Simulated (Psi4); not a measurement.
methylenecyclopropane (C$_{4}$H$_{6}$), singlet, at a GFN2-xTB geometry. Base run: CCSD(T)/def2-SVP (Psi4).

Here is a job for Psi4.
```
memory 2 GB

molecule mol {
0 1
C    -0.001293   -0.002752    0.320815
C     0.004760   -0.750843   -0.937433
C     0.002744    0.766812   -0.924425
C    -0.006562   -0.013963    1.627915
H    -0.897060   -1.263299   -1.242085
H     0.910337   -1.260961   -1.234780
H     0.906956    1.284356   -1.212962
H    -0.900441    1.282018   -1.220268
H    -0.007627   -0.936362    2.186569
H    -0.010064    0.898719    2.202298
}

set {
  basis def2-svp
  reference rhf
  freeze_core true
}

energy('ccsd(t)')
print_variables()
```

### Question
The base was run again with changes. Order these runs by total energy, lowest first: method = mp4 | method = ccsd | method = mp3.

### Answer
method = mp4 (ΔE vs base (mEh) 1.566), method = ccsd (ΔE vs base (mEh) 20.567), method = mp3 (ΔE vs base (mEh) 26.996)
